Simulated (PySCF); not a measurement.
PySCF input for C2H8AlN, SMILES C[N]([AlH2])C, CAM-B3LYP/def2-TZVP. Geometry optimised at PBE0-D3(BJ)/def2-SVP. The structure was generated by enumeration; whether it is a known compound was not checked.

```python
import numpy as np
from pyscf import gto, scf, dft, lo
from pyscf.data import radii
from pyscf.prop.polarizability import rks as pol

mol = gto.M(
    atom='''
    Al   -0.00000000    0.00000000    1.47231470
    H     0.00000000    1.41046339    2.20101643
    H    -0.00000000   -1.41046337    2.20101645
    N     0.00000000    0.00000000   -0.31301746
    C    -0.00000000   -1.20141662   -1.11083644
    C    -0.00000000    1.20141661   -1.11083644
    H    -0.88957234   -1.25929269   -1.76908687
    H     0.88957234   -1.25929268   -1.76908687
    H    -0.00000001   -2.09831630   -0.47230847
    H     0.88957234    1.25929267   -1.76908688
    H    -0.88957234    1.25929268   -1.76908688
    H    -0.00000000    2.09831630   -0.47230848
    ''',
    basis='def2-TZVP',
    charge=0,
    spin=0,
    symmetry=True,
    max_memory=1600,
    verbose=4,
)
mf = dft.RKS(mol, xc='cam-b3lyp').density_fit(auxbasis='def2-universal-jkfit')
mf.grids.level = 3
mf.conv_tol = 1e-10
mf.max_cycle = 100
mf.kernel()
mf.analyze()

# [left out here: the lines that compute and print the populations, bond orders and multipoles]
```

Output:

```
PySCF version 2.14.0

[INPUT] verbose = 4
[INPUT] num. atoms = 12
[INPUT] num. electrons = 40
[INPUT] charge = 0
[INPUT] spin (= nelec alpha-beta = 2S) = 0
[INPUT] symmetry True subgroup None
[INPUT] Mole.unit = angstrom
[INPUT] Symbol           X                Y                Z      unit          X                Y                Z       unit  Magmom
[INPUT]  1 Al     0.000000000000   0.000000000000   1.472314700000 AA    0.000000000000   0.000000000000   2.782271552171 Bohr   0.0
[INPUT]  2 H      0.000000000000   1.410463390000   2.201016430000 AA    0.000000000000   2.665389515826   4.159318248368 Bohr   0.0
[INPUT]  3 H      0.000000000000  -1.410463370000   2.201016450000 AA    0.000000000000  -2.665389478031   4.159318286162 Bohr   0.0
[INPUT]  4 N      0.000000000000   0.000000000000  -0.313017460000 AA    0.000000000000   0.000000000000  -0.591517271607 Bohr   0.0
[INPUT]  5 C      0.000000000000  -1.201416620000  -1.110836440000 AA    0.000000000000  -2.270348373301  -2.099176640787 Bohr   0.0
[INPUT]  6 C      0.000000000000   1.201416610000  -1.110836440000 AA    0.000000000000   2.270348354403  -2.099176640787 Bohr   0.0
[INPUT]  7 H     -0.889572340000  -1.259292690000  -1.769086870000 AA   -1.681048090588  -2.379718294767  -3.343089674864 Bohr   0.0
[INPUT]  8 H      0.889572340000  -1.259292680000  -1.769086870000 AA    1.681048090588  -2.379718275870  -3.343089674864 Bohr   0.0
[INPUT]  9 H     -0.000000010000  -2.098316300000  -0.472308470000 AA   -0.000000018897  -3.965243129711  -0.892533654612 Bohr   0.0
[INPUT] 10 H      0.889572340000   1.259292670000  -1.769086880000 AA    1.681048090588   2.379718256972  -3.343089693761 Bohr   0.0
[INPUT] 11 H     -0.889572340000   1.259292680000  -1.769086880000 AA   -1.681048090588   2.379718275870  -3.343089693761 Bohr   0.0
[INPUT] 12 H      0.000000000000   2.098316300000  -0.472308480000 AA    0.000000000000   3.965243129711  -0.892533673510 Bohr   0.0

nuclear repulsion = 161.171850709351
[...]
MO #127 (B2 #38), energy= 2.67711670750047 occ= 0
MO #128 (B1 #25), energy= 2.71298448513134 occ= 0
MO #129 (A1 #49), energy= 2.77864197997792 occ= 0
MO #130 (A1 #50), energy= 2.85755489539127 occ= 0
MO #131 (B2 #39), energy= 2.86112559363834 occ= 0
MO #132 (B2 #40), energy= 2.95009934124502 occ= 0
MO #133 (A1 #51), energy= 2.98533044823122 occ= 0
MO #134 (B1 #26), energy= 3.09650704570301 occ= 0
MO #135 (A1 #52), energy= 3.18542710004959 occ= 0
MO #136 (B2 #41), energy= 3.18786709279225 occ= 0
MO #137 (A2 #18), energy= 3.19408283693014 occ= 0
MO #138 (B2 #42), energy= 3.24393910665543 occ= 0
MO #139 (B1 #27), energy= 3.24639745537365 occ= 0
MO #140 (A1 #53), energy= 3.27408463875211 occ= 0
MO #141 (B2 #43), energy= 3.34861253479297 occ= 0
MO #142 (B1 #28), energy= 3.35070967322874 occ= 0
MO #143 (A2 #19), energy= 3.42289712974329 occ= 0
MO #144 (A1 #54), energy= 3.454360324336 occ= 0
MO #145 (A2 #20), energy= 3.48775053203504 occ= 0
MO #146 (B2 #44), energy= 3.56391606859795 occ= 0
MO #147 (A2 #21), energy= 3.61198642036068 occ= 0
MO #148 (B1 #29), energy= 3.62333191238021 occ= 0
MO #149 (A1 #55), energy= 3.64313749189776 occ= 0
MO #150 (A1 #56), energy= 3.69406966725075 occ= 0
MO #151 (B2 #45), energy= 3.75513857834268 occ= 0
MO #152 (A1 #57), energy= 3.80759421331129 occ= 0
MO #153 (B2 #46), energy= 4.11586717489909 occ= 0
MO #154 (B1 #30), energy= 4.12318992611167 occ= 0
MO #155 (A2 #22), energy= 4.21093727540055 occ= 0
MO #156 (B2 #47), energy= 4.25416528025121 occ= 0
MO #157 (A1 #58), energy= 4.3128757534711 occ= 0
MO #158 (A1 #59), energy= 4.39608346326743 occ= 0
MO #159 (B2 #48), energy= 4.42255407965658 occ= 0
MO #160 (B1 #31), energy= 4.57019418180385 occ= 0
MO #161 (A1 #60), energy= 4.65624025720903 occ= 0
MO #162 (A2 #23), energy= 4.8689624293177 occ= 0
MO #163 (B1 #32), energy= 4.96674694954625 occ= 0
MO #164 (B1 #33), energy= 5.13393582641031 occ= 0
MO #165 (A1 #61), energy= 5.19684578826177 occ= 0
MO #166 (B2 #49), energy= 5.23511652847193 occ= 0
MO #167 (A2 #24), energy= 5.25806395511766 occ= 0
MO #168 (B2 #50), energy= 5.43506818028548 occ= 0
MO #169 (A1 #62), energy= 5.5002048481366 occ= 0
MO #170 (A1 #63), energy= 5.63332311307467 occ= 0
MO #171 (B2 #51), energy= 5.65437083459639 occ= 0
MO #172 (A1 #64), energy= 7.79176997770621 occ= 0
MO #173 (B1 #34), energy= 9.25211433805334 occ= 0
MO #174 (B2 #52), energy= 9.4197580187844 occ= 0
MO #175 (A1 #65), energy= 9.6564120133424 occ= 0
MO #176 (A1 #66), energy= 22.3787370820749 occ= 0
MO #177 (B2 #53), energy= 22.4461428274797 occ= 0
MO #178 (A1 #67), energy= 32.4294742046668 occ= 0
 ** Mulliken pop on meta-lowdin orthogonal AOs  **
 ** Mulliken pop  **
pop of  0 Al 1s           1.99998
pop of  0 Al 2s           1.99951
pop of  0 Al 3s           0.92100
pop of  0 Al 4s           0.00349
pop of  0 Al 5s           0.00018
pop of  0 Al 2px          1.99970
pop of  0 Al 2py          1.99980
pop of  0 Al 2pz          1.99980
pop of  0 Al 3px          0.23894
pop of  0 Al 3py          0.75935
pop of  0 Al 3pz          0.47810
pop of  0 Al 4px          0.00077
pop of  0 Al 4py          0.00657
pop of  0 Al 4pz          0.00781
pop of  0 Al 5px          0.00009
pop of  0 Al 5py          0.00031
pop of  0 Al 5pz          0.00026
pop of  0 Al 6px          0.00008
pop of  0 Al 6py          0.00030
pop of  0 Al 6pz          0.00058
pop of  0 Al 3dxy         0.00000
pop of  0 Al 3dyz         0.00652
pop of  0 Al 3dz^2        0.00709
pop of  0 Al 3dxz         0.01824
pop of  0 Al 3dx2-y2      0.00417
pop of  0 Al 4dxy         0.00002
pop of  0 Al 4dyz         0.00215
pop of  0 Al 4dz^2        0.00043
pop of  0 Al 4dxz         0.00036
pop of  0 Al 4dx2-y2      0.00042
pop of  0 Al 4f-3         0.00003
pop of  0 Al 4f-2         0.00000
pop of  0 Al 4f-1         0.00024
pop of  0 Al 4f+0         0.00029
pop of  0 Al 4f+1         0.00071
pop of  0 Al 4f+2         0.00017
pop of  0 Al 4f+3         0.00002
pop of  1 H 1s            1.14558
pop of  1 H 2s            0.00054
pop of  1 H 3s            0.00061
pop of  1 H 2px           0.00003
pop of  1 H 2py           0.00241
pop of  1 H 2pz           0.00070
pop of  2 H 1s            1.14558
pop of  2 H 2s            0.00054
pop of  2 H 3s            0.00061
pop of  2 H 2px           0.00003
pop of  2 H 2py           0.00241
pop of  2 H 2pz           0.00070
pop of  3 N 1s            1.99992
pop of  3 N 2s            1.28065
pop of  3 N 3s            0.00164
pop of  3 N 4s            0.00106
pop of  3 N 5s            0.00012
pop of  3 N 2px           1.63976
pop of  3 N 2py           1.11541
pop of  3 N 2pz           1.35065
pop of  3 N 3px           0.01500
pop of  3 N 3py           0.00133
pop of  3 N 3pz           0.00108
pop of  3 N 4px           0.00006
pop of  3 N 4py           0.00006
pop of  3 N 4pz           0.00101
pop of  3 N 3dxy          0.00005
pop of  3 N 3dyz          0.00091
pop of  3 N 3dz^2         0.00122
pop of  3 N 3dxz          0.00068
pop of  3 N 3dx2-y2       0.00150
pop of  3 N 4dxy          0.00011
pop of  3 N 4dyz          0.00030
pop of  3 N 4dz^2         0.00039
pop of  3 N 4dxz          0.00030
pop of  3 N 4dx2-y2       0.00008
pop of  3 N 4f-3          0.00023
pop of  3 N 4f-2          0.00000
pop of  3 N 4f-1          0.00005
pop of  3 N 4f+0          0.00044
pop of  3 N 4f+1          0.00015
pop of  3 N 4f+2          0.00040
pop of  3 N 4f+3          0.00016
pop of  4 C 1s            1.99989
pop of  4 C 2s            1.01274
pop of  4 C 3s            0.00191
pop of  4 C 4s            0.00061
pop of  4 C 5s            0.00004
pop of  4 C 2px           1.12927
pop of  4 C 2py           0.98248
pop of  4 C 2pz           1.06410
pop of  4 C 3px           0.00234
pop of  4 C 3py           0.00362
pop of  4 C 3pz           0.00225
pop of  4 C 4px           0.00021
pop of  4 C 4py           0.00044
pop of  4 C 4pz           0.00057
pop of  4 C 3dxy          0.00168
pop of  4 C 3dyz          0.00197
pop of  4 C 3dz^2         0.00034
pop of  4 C 3dxz          0.00228
pop of  4 C 3dx2-y2       0.00179
pop of  4 C 4dxy          0.00003
pop of  4 C 4dyz          0.00025
pop of  4 C 4dz^2         0.00005
pop of  4 C 4dxz          0.00015
pop of  4 C 4dx2-y2       0.00023
pop of  4 C 4f-3          0.00006
pop of  4 C 4f-2          0.00002
pop of  4 C 4f-1          0.00003
pop of  4 C 4f+0          0.00003
pop of  4 C 4f+1          0.00007
pop of  4 C 4f+2          0.00176
pop of  4 C 4f+3          0.00005
pop of  5 C 1s            1.99989
pop of  5 C 2s            1.01274
pop of  5 C 3s            0.00191
pop of  5 C 4s            0.00061
pop of  5 C 5s            0.00004
pop of  5 C 2px           1.12927
pop of  5 C 2py           0.98248
pop of  5 C 2pz           1.06410
pop of  5 C 3px           0.00234
pop of  5 C 3py           0.00362
pop of  5 C 3pz           0.00225
pop of  5 C 4px           0.00021
pop of  5 C 4py           0.00044
pop of  5 C 4pz           0.00057
pop of  5 C 3dxy          0.00168
pop of  5 C 3dyz          0.00197
pop of  5 C 3dz^2         0.00034
pop of  5 C 3dxz          0.00228
pop of  5 C 3dx2-y2       0.00179
pop of  5 C 4dxy          0.00003
pop of  5 C 4dyz          0.00025
pop of  5 C 4dz^2         0.00005
pop of  5 C 4dxz          0.00015
pop of  5 C 4dx2-y2       0.00023
pop of  5 C 4f-3          0.00006
pop of  5 C 4f-2          0.00002
pop of  5 C 4f-1          0.00003
pop of  5 C 4f+0          0.00003
pop of  5 C 4f+1          0.00007
pop of  5 C 4f+2          0.00176
pop of  5 C 4f+3          0.00005
pop of  6 H 1s            0.90009
pop of  6 H 2s            0.00334
pop of  6 H 3s            0.00237
pop of  6 H 2px           0.00057
pop of  6 H 2py           0.00010
pop of  6 H 2pz           0.00032
pop of  7 H 1s            0.90009
pop of  7 H 2s            0.00334
pop of  7 H 3s            0.00237
pop of  7 H 2px           0.00057
pop of  7 H 2py           0.00010
pop of  7 H 2pz           0.00032
pop of  8 H 1s            0.88244
pop of  8 H 2s            0.00360
pop of  8 H 3s            0.00223
pop of  8 H 2px           0.00006
pop of  8 H 2py           0.00064
pop of  8 H 2pz           0.00022
pop of  9 H 1s            0.90009
pop of  9 H 2s            0.00334
pop of  9 H 3s            0.00237
pop of  9 H 2px           0.00057
pop of  9 H 2py           0.00010
pop of  9 H 2pz           0.00032
pop of  10 H 1s           0.90009
pop of  10 H 2s           0.00334
pop of  10 H 3s           0.00237
pop of  10 H 2px          0.00057
pop of  10 H 2py          0.00010
pop of  10 H 2pz          0.00032
pop of  11 H 1s           0.88244
pop of  11 H 2s           0.00360
pop of  11 H 3s           0.00223
pop of  11 H 2px          0.00006
pop of  11 H 2py          0.00064
pop of  11 H 2pz          0.00022
 [note: PySCF takes these on meta-Lowdin orbitals]
 ** Mulliken atomic charges  **
charge of    0Al =      0.54252
charge of    1H =     -0.14986
charge of    2H =     -0.14986
charge of    3N =     -0.41474
charge of    4C =     -0.21124
charge of    5C =     -0.21124
charge of    6H =      0.09321
charge of    7H =      0.09321
charge of    8H =      0.11080
charge of    9H =      0.09321
charge of   10H =      0.09321
charge of   11H =      0.11080
Dipole moment(X, Y, Z, Debye): -0.00000,  0.00000, -0.89462
Mulliken charges [ 0.3086 -0.1181 -0.1181 -0.1977 -0.2898 -0.2898  0.1112  0.1112  0.1301
  0.1112  0.1112  0.1301] spin [0. 0. 0. 0. 0. 0. 0. 0. 0. 0. 0. 0.]
lowdin charges [ 0.2347 -0.1161 -0.1161 -0.023  -0.3317 -0.3317  0.1087  0.1087  0.1246
  0.1087  0.1087  0.1246] spin [0. 0. 0. 0. 0. 0. 0. 0. 0. 0. 0. 0.]
meta_lowdin charges [ 0.5425 -0.1499 -0.1499 -0.4147 -0.2112 -0.2112  0.0932  0.0932  0.1108
  0.0932  0.0932  0.1108] spin [0. 0. 0. 0. 0. 0. 0. 0. 0. 0. 0. 0.]
IAO charges [ 0.7389 -0.21   -0.21   -0.5171 -0.277  -0.277   0.1191  0.1191  0.1378
  0.1191  0.1191  0.1378] spin [0. 0. 0. 0. 0. 0. 0. 0. 0. 0. 0. 0.]
bond order Al1-H2: Mayer 0.953, Wiberg (Lowdin) 0.946
bond order Al1-H3: Mayer 0.953, Wiberg (Lowdin) 0.946
bond order Al1-N4: Mayer 1.232, Wiberg (Lowdin) 1.341
bond order Al1-C5: Mayer 0.024, Wiberg (Lowdin) 0.216
bond order N4-C5: Mayer 0.959, Wiberg (Lowdin) 1.344
bond order Al1-C6: Mayer 0.024, Wiberg (Lowdin) 0.216
bond order N4-C6: Mayer 0.959, Wiberg (Lowdin) 1.344
bond order C5-C6: Mayer -0.014, Wiberg (Lowdin) 0.190
bond order C5-H7: Mayer 0.969, Wiberg (Lowdin) 0.918
bond order C5-H8: Mayer 0.969, Wiberg (Lowdin) 0.918
bond order C5-H9: Mayer 0.974, Wiberg (Lowdin) 0.901
bond order C6-H10: Mayer 0.969, Wiberg (Lowdin) 0.918
bond order C6-H11: Mayer 0.969, Wiberg (Lowdin) 0.918
bond order C6-H12: Mayer 0.974, Wiberg (Lowdin) 0.901
dipole / D [-0.      0.     -0.8946] traceless quadrupole (Buckingham) / D A [[ 3.8403  0.      0.    ]
 [ 0.     -1.7328 -0.    ]
 [ 0.     -0.     -2.1075]]
ESP charges [ 0.6729 -0.2494 -0.2494 -0.0316 -0.551  -0.551   0.1644  0.1644  0.151
  0.1644  0.1644  0.151 ]
Isotropic polarizability 62.1457048157
Polarizability anisotropy 19.9239736506
```

The run converged.

Cost: roughly 50 core-seconds.
